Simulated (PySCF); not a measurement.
# Input and output

Ra(NO2)2 (singlet). PySCF 2.14.0, RKS PBE0, Ra CRENBL with ECP78, O def2-SVP, N def2-SVP; non-relativistic Hamiltonian with scalar-relativistic core potentials where named; density fitting; no spin-orbit coupling. Purpose: singlet excitations, Tamm-Dancoff PBE0.

```python
mol = gto.M(atom='''
Ra     0.00000    -0.00000     0.00000
O      0.75146     0.75146     2.53062
O     -0.75146    -0.75146     2.53062
N     -0.00000     0.00000     3.20955
O      0.75146    -0.75146    -2.53062
O     -0.75146     0.75146    -2.53062
N      0.00000    -0.00000    -3.20955''',
    basis={'Ra': 'CRENBL', 'O': 'def2-SVP', 'N': 'def2-SVP'},
    ecp={'Ra': 'CRENBL'},
    charge=0, spin=0)
mf = dft.RKS(mol, xc='PBE0')
mf.grids.atom_grid = (50, 194)
mf = mf.density_fit()  # fitting sets: Ra AutoAux, O def2-universal-JKFIT, N def2-universal-JKFIT
mf.conv_tol = 1e-08; mf.max_cycle = 55
mf.kernel(dm0)  # dm0: converged density of the relaxed state
td = mf.TDA(); td.nstates = 8; td.kernel()
```

Run from Python with OMP_NUM_THREADS=2; the lines above give its settings. Where DIIS fails, smearing, a level shift and second-order steps follow.
It took 110 s on 2 threads of Arm Neoverse N1 (shared host), from an already converged density.

Question: Where do the frontier levels lie, over both spins?

Answer: HOMO -6.33 eV, LUMO -1.88 eV. 

Question: What are the Mulliken charges and spins?

Answer: 
| atom | charge (e) | spin (e) |
| --- | --- | --- |
| Ra1 | 1.259 | 0.000 |
| O2 | -0.428 | 0.000 |
| O3 | -0.428 | 0.000 |
| N4 | 0.227 | 0.000 |
| O5 | -0.428 | 0.000 |
| O6 | -0.428 | 0.000 |
| N7 | 0.227 | 0.000 |

Question: Which singlet excitations follow (Tamm-Dancoff, 8 states)?

Answer: 
```
state    eV  oscillator strength
    1  3.39               0.0016
    2  3.39               0.0016
    3  3.51               0.0185
    4  4.20               0.0000
    5  4.53               0.0000
    6  4.54               0.0000
    7  4.69               0.0000
    8  4.79               0.0000
```
Functionals without range separation put charge-transfer states too low; the basis has no diffuse functions.

The geometry was relaxed with B3LYP (Ra CRENBL with ECP78, O def2-SVP, N def2-SVP).
